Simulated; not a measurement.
The numbers below are computed, except where a source is named.
The nuclear charge of the einsteinium ion Es+ is varied continuously with 98 electrons held in [Rn] 5f11 7s1. Code: a radial shooting solver on a logarithmic mesh with Libxc functionals. Model: scalar-relativistic Kohn-Sham, LDA (Slater exchange, Perdew-Wang correlation), spin-polarised, spherical densities, finite nucleus; open shells are filled with parallel spins first (spin-orbit coupling, left out, can overturn this in heavy ions); Fermi nuclear charge, rms radius 5.85 fm (estimated from 0.836 A^(1/3) + 0.57 fm). By the Hellmann-Feynman theorem dE/dZ = E(electron-nucleus)/Z, the electronic potential at the nucleus (averaged over a nucleus of fixed radius). The scalar-relativistic energy here is not variational (the density holds large components alone), so the two differ by a part that grows with Z.

Z,E (hartree),E(electron-nucleus)/Z (hartree),HOMO,e(HOMO) (eV),<r> HOMO (bohr)
98.2,-33071.9335,-863.275,5f,-1.214,1.290
98.4,-33247.4941,-866.420,5f,-3.280,1.246
98.6,-33423.7064,-869.569,5f,-5.556,1.213
98.8,-33600.5715,-872.723,5f,-7.997,1.186
99,-33778.0908,-875.883,7s,-10.097,3.469
99.2,-33956.2657,-879.050,7s,-11.634,3.373
99.4,-34135.0979,-882.225,7s,-13.230,3.285
99.6,-34314.5891,-885.407,7s,-14.881,3.205
99.8,-34494.7411,-888.598,7s,-16.586,3.130
100,-34675.5558,-891.797,7s,-18.341,3.061

The central difference of E at Z = 99 is -889.235 hartree, to compare with the third column; the second derivative is -16.4 hartree. No converged solution with all levels bound was reached at Z = 98.

Run times: 11 timed runs behind this (1 unconverged or failed) lasted 0.32 to 3 s of wall time each (median 0.34 s), on one thread (processor not recorded).
